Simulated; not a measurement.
Species: Ra65+. Configuration: [Ar] 3d5.

Calculated with a radial shooting solver on a logarithmic mesh with Libxc functionals: non-relativistic Kohn-Sham, PBE, spin-polarised, spherical densities, point nucleus; open shells are filled with parallel spins first (spin-orbit coupling, left out, can overturn this in heavy ions); relativity is left out, which matters for an element this heavy.

Energy parts (eV):
| part | energy |
|---|---|
| total | -512355.27 |
| kinetic | 512322.64 |
| electron-nucleus | -1082791.77 |
| Hartree | 64426.38 |
| exchange-correlation | -6312.53 |

Orbitals (lengths in bohr, moments of r in powers of bohr; r(90%) holds 90 % of the orbital's charge):
| orbital | occ. | eigenvalue (eV) | <r> | r(90%) |
|---|---|---|---|---|
| 1s up | 1 | -96201.32 | 0.01719 | 0.0305 |
| 1s down | 1 | -96200.85 | 0.01719 | 0.0305 |
| 2s up | 1 | -20236.30 | 0.07166 | 0.110 |
| 2s down | 1 | -20200.37 | 0.07159 | 0.109 |
| 2p up | 3 | -19732.55 | 0.06046 | 0.0973 |
| 2p down | 3 | -19706.81 | 0.06038 | 0.0972 |
| 3s up | 1 | -7922.581 | 0.1715 | 0.248 |
| 3s down | 1 | -7893.501 | 0.1719 | 0.249 |
| 3p up | 3 | -7708.055 | 0.1619 | 0.239 |
| 3p down | 3 | -7675.514 | 0.1623 | 0.240 |
| 3d up | 5 | -7343.827 | 0.1394 | 0.212 |
| 3d down | 0 | -7299.622 | 0.1398 | 0.213 |

The highest occupied level is 3d up at -7343.8 eV. The spin density at the nucleus is -21.83 e/bohr^3 (1s -4.38, 2s -62.37, 3s 44.91). The electron density at the nucleus is 4.894e+05 e/bohr^3. The density falls to 0.001 e/bohr^3 at r = 0.53 bohr. For comparison, the ionisation energy in NIST's Atomic Spectra Database is 7380 eV (theoretical). In exact Kohn-Sham theory the highest level is minus the ionisation energy, but local and semilocal functionals leave it too shallow, through self-interaction and a potential that decays too fast; potentials with the right tail come closer. Summed over all electrons, <r^2> = 0.3998 bohr^2, which gives a Langevin (diamagnetic) susceptibility term of -0.317 x 10^-6 cm^3/mol.

Time and hardware: the calculation behind this took 0.1 s of wall time on one thread (processor not recorded).
